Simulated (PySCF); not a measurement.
Mt⁹²⁺: ionisation energy

Mt⁹²⁺ [Ne] 3s2 3p5 (2P) → Mt⁹³⁺ [Ne] 3s2 3p4 (3P), as a difference of total energies. Calculation: PySCF 2.14, in an uncontracted even-tempered set (16 s from 38 bohr⁻², ratio 2.5; 13 p from 49 bohr⁻², ratio 2.5; 4 d from 190 bohr⁻², ratio 2.7; 4 f from 290 bohr⁻², ratio 2.7); scalar relativity by spin-free X2C-1e. Correlated levels: outer shells: 1s2 frozen; virtual orbitals above 40 to 60 times the deepest correlated orbital energy dropped. The calculations carry no spin-orbit coupling.

```tsv
method	ionisation energy (eV)
UHF	15414.8
LDA	15414.8
PBE	15417.6
PBE0	15417.4
r2SCAN	15419.1
PW91	15419.0
M06-2X	15418.4
MP2 (outer shells)	15416.4
SCS-MP2 (outer shells)	15416.3
```

Spin-orbit coupling is strong in these open shells (close to jj coupling). The scalar numbers leave it out and a first-order estimate fails, so it can dominate the gap to the real levels.

Breit and QED terms and the two-electron picture change are absent.

For comparison: 14700 ± 400 eV (theoretical estimate listed by NIST; NIST Atomic Spectra Database, ionization energies).
